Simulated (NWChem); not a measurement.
|  | SMILES | formula | geometry optimised at |
|---|---|---|---|
| A | [CH3][HfH3] | CH6Hf | PBE0/def2-SVP |
| B | C#CCC | C4H6 | PBE0/def2-SVP |
| C | [SiH2]1OC(C=N1)=O | C2H3NO2Si | PBE0/def2-SVP |
| D | C=C=CC | C4H6 | PBE0/def2-SVP |

Question: Rank by dipole moment, lowest first, as NWChem gives it at PW6B95/def2-SVP; def2 core potentials past Kr. Flexible species stand in one conformer each, which need not be the lowest.

Answer: D (0.43 D), B (0.75 D), A (1.11 D), C (2.59 D)
